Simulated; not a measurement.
# Energy profile

The step: CH₄BFO ([CH3][B]([OH])[F]) → CH₃BO ([CH3][B][O]) + HF; bonds formed: F2–H4; bonds broken: B1–F2, O3–H4 (atoms numbered as in the saddle structure below).

```xyz
8
angstrom
B -0.4218 0.0421 -0.3686
F 0.6018 -0.8665 -1.5035
O -1.3550 0.1243 -1.2113
H -0.3983 -0.5564 -1.8477
C 0.2613 0.2738 0.9828
H -0.3943 0.8310 1.6534
H 1.1898 0.8329 0.8477
H 0.5165 -0.6811 1.4475
```

Electronic energies by CCSD(T) at an estimated basis limit (MP2 extrapolated from triple and quadruple zeta, plus CCSD(T) − MP2 in triple zeta), on PBE0-D4/def2-TZVP structures; CH₄BFO, closed shell; no counterpoise correction. Computed with an electronic-structure code (basis: def2-TZVPP and def2-QZVPP); correlated methods freeze the cores. Extrapolation: Hartree–Fock as exp(−7.88 √X), correlation as X^−2.97.

Give the profile in eV, counted from the start structure. (An estimate is asked for; the value comes from the calculation.)

The calculation gives:
| point | eV |
| --- | --- |
| start structure | 0.000 |
| saddle | 2.481 |
| end structure | 1.523 |
| separated: CH₃BO (linked as [CH3][B][O]; B1, O3, C5, H6, H7, H8; singlet) + HF (F2, H4; singlet) | 1.918 |

T1 diagnostic: at most 0.017.

For scale, one of the runs: CCSD(T)/def2-TZVPP, 180 basis functions, launched by `dft run in.yaml --threads 2 --pin off --events-out ev --progress --plain --max-ram 4352MiB`. Hardware: 2 CPU threads of an Arm Neoverse V1, shared host. Wall time 51 s; peak host memory 1.9 GiB.
